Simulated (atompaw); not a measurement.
# LDA (PW92) PAW (atompaw) dataset for Nd, scalar-relativistic all-electron reference.

Input for atompaw 4.2.0.5:

```
Nd 60
LDA-PW scalarrelativistic loggrid 2001 logderivrange -5 5 251
6 6 5 4 0 0
6 1 0
5 2 1
4 3 3
0 0 0
c
c
c
c
v
v
c
c
c
v
v
c
c
v
c
2
3.00 2.85 2.60 2.65
n
n
y
5
n
custom polynom2 7 10 vanderbiltortho sinc
3 1 troulliermartins
2.65
3.00
2.70
2.95
3.00
3.00
PWSCFOUT
UPFDX 0.0125d0 UPFXMIN -7.d0 UPFZMESH 60.d0
END
```

Command:

```bash
atompaw < Nd.input > Nd.log
```

The program printed (summary file):

```
Completed calculations for Nd (AE)

 Exchange-correlation type: LDA, Perdew-Wang correlation

 Radial integration grid is logarithmic
 r0 =   1.1230283E-04 h =   6.7381698E-03   n =      2001 rmax =   8.0000000E+01

 Scalar relativistic calculation

 AEatom converged in  43 iterations
   nz     =  60.00
   delta  =       6.237110333119E-16

 All Electron Orbital energies:
  n  l      occupancy      energy
  1  0      2.0000000E+00 -3.1873741E+03
  2  0      2.0000000E+00 -5.1602360E+02
  3  0      2.0000000E+00 -1.1235717E+02
  4  0      2.0000000E+00 -2.2711022E+01
  5  0      2.0000000E+00 -3.2217152E+00
  6  0      2.0000000E+00 -2.9466590E-01
  2  1      6.0000000E+00 -4.6155454E+02
  3  1      6.0000000E+00 -9.5179013E+01
  4  1      6.0000000E+00 -1.7069137E+01
  5  1      6.0000000E+00 -1.8196212E+00
  6  1      0.0000000E+00 -1.0312004E-01
  3  2      1.0000000E+01 -7.1284989E+01
  4  2      1.0000000E+01 -9.0434576E+00
  5  2      1.0000000E+00 -2.2487607E-01
  4  3      3.0000000E+00 -5.2367239E-01

 Total energy
   Total                    :   -19234.05579187490002

 ---
 Completed calculations for Nd (SC)

 Exchange-correlation type: LDA, Perdew-Wang correlation

 Radial integration grid is logarithmic
 r0 =   1.1230283E-04 h =   6.7381698E-03   n =      2001 rmax =   8.0000000E+01

 Scalar relativistic calculation

 SCatom converged in   4 iterations
   nz     =  60.00
   delta  =       6.300785266488E-17

 Valence Electron Orbital energies:
  n  l      occupancy      energy
   5  0      2.0000000E+00 -3.2217152E+00
   6  0      2.0000000E+00 -2.9466590E-01
   5  1      6.0000000E+00 -1.8196212E+00
   6  1      0.0000000E+00 -1.0312005E-01
   5  2      1.0000000E+00 -2.2487607E-01

 Total energy
   Total                    :   -19234.05579186428440
   Valence                  :     -485.08854013187658

 PAW parameters:
       lmax =            2
         rc =    3.0056744871783279
        irc =         1514
   rc_shape =    2.8671915733747548
    rc_vloc =    2.6090723931438538
    rc_core =    2.6623524826091929
   Vloc: Norm-conserving Troullier-Martins with l= 3;e=   1.0000E+00
   Projector type: improved polynomial pseudization + Vanderbilt ortho.
   Sinc^2 compensation charge shape zeroed at   2.8672E+00

 Number of basis functions     6
 No.   n  nodes  l      Energy         Cp coeff         Occ
  1    5    4    0   -0.3221715E+01  0.1952935E+01  0.2000000E+01
  2    6    5    0   -0.2946659E+00  0.1610804E+01  0.2000000E+01
  3    5    3    1   -0.1819621E+01  0.1047786E+02  0.6000000E+01
  4    6    4    1   -0.1031200E+00 -0.1196030E+03  0.0000000E+00
  5    5    2    2   -0.2248761E+00 -0.2985975E+02  0.1000000E+01
  6  999    3    2    0.5000000E+01  0.4712342E+00  0.0000000E+00

 Eigenvalues of overlap operator (in the basis of projectors):
    1        1.31392216E-01
    2        1.30967312E+00
    3        2.19695601E+00
    4        1.79369424E+04
    5        1.58195216E+06
    6        1.48775346E+07

 Orbital leakage outside PAW augmentation regions
   orb  is_core?  %out_of_sphere
   1 0    T           0.00
   2 0    T           0.00
   3 0    T           0.00
   4 0    T           0.00
   5 0    F           0.60
   6 0    F          79.82
   2 1    T           0.00
   3 1    T           0.00
   4 1    T           0.00
   5 1    F           2.95
   6 1    F          94.09
   3 2    T           0.00
   4 2    T           0.00
   5 2    F          37.85
   4 3    T           0.93

 Summary of PAW energies
   Total valence energy     :   -485.08901435918398
   Smooth energy            :      5.65077824503006
   One center               :   -490.73979260421402
   Smooth kinetic           :      4.67964811996156
   Vloc energy              :     -1.02004151313065
   Smooth exch-corr         :     -2.87918959492798
   One-center xc            :   -426.88741067813510
```

Note: ghost state, extra bound levels that the all-electron valence spectrum of the same l lacks: s at -22.8 eV. A true bound ghost makes a file unfit for plane-wave use.

The run took about 13 s on one core of a shared server CPU.
